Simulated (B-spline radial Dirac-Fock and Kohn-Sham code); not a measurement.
## Auger decay of the K hole in Ac⁺

System: Ac⁺ in the configuration 1s2 2s2 2p6 3s2 3p6 3d10 4s2 4p6 4d10 4f14 5s2 5p6 5d10 5f1 6s2 6p6 7s1 (an excited configuration).

The run's input, task.json:

```json
{"items": [{
  "Z": 89,
  "q": 1,
  "cfg": [[1, 0, 2], [2, 0, 2], [2, 1, 6], [3, 0, 2], [3, 1, 6], [3, 2, 10], [4, 0, 2], [4, 1, 6], [4, 2, 10], [4, 3, 14], [5, 0, 2], [5, 1, 6], [5, 2, 10], [5, 3, 1], [6, 0, 2], [6, 1, 6], [7, 0, 1]],
  "A": 227,
  "rrms": 5.6697,
  "do": ["binding", "quiet", "decay"],
  "holes": ["K", "L1", "L2", "L3", "M1", "M2", "M3", "M4", "M5", "N1", "N2", "N3", "N4", "N5", "N6", "N7"]
}]}
```

Command: `python xray_run.py task.json out`

Method: independent-particle radiative and Coulomb Auger rates from relativistic LDA hole-state orbitals, with Dirac-Fock energies. Computed with an atomic code on a B-spline grid. Kinetic energies are configuration averages from the vacuum level; the two-hole energies are estimated from single-hole states. The rates lack the Breit term, which in heavy atoms raises K-L1L1 and K-L1L2.

```
transition  kinetic energy (eV)  width (meV)  share (%)
    K-L1L1              66745.1          185        9.5
    K-L1L2              67520.1          287       14.7
    K-L2L2              68195.9         21.0        1.1
    K-L1L3              70764.7          174        8.9
    K-L2L3              71473.6          385       19.8
    K-L3L3              74712.5          129        6.6
    K-L1M1              81771.1         75.5        3.9
    K-L1M2              82100.7         66.7        3.4
    K-L2M1              82530.0         47.2        2.4
    K-L1M3              82856.5         42.2        2.2
    K-L2M3              83619.8         78.9        4.1
    K-L1N1              85565.9         19.8        1.0
    K-L1N2              85717.9         17.4        0.9
    K-L3M1              85746.7         27.6        1.4
    K-L1N3              85914.5         10.9        0.6
    K-L3M2              86080.9         68.8        3.5
    K-L2N1              86333.6         11.7        0.6
    K-L2N3              86683.2         19.7        1.0
    K-L3M3              86840.6         53.5        2.7
    K-L3M4              87371.5         13.0        0.7
    K-L3N2              89699.4         16.9        0.9
    K-L3N3              89897.0         13.4        0.7
    K-M1M2              96996.4         11.1        0.6
    K-M2M3              98076.8         14.4        0.7
```

The listed channels hold 92 % of the non-radiative rate. Summed by principal shells, of 1.95 eV in all: KLL 60.6 %, KLM 26.2 %, KLN 6.7 %, KMM 2.7 %, KLO 1.5 %, KMN 1.4 %.
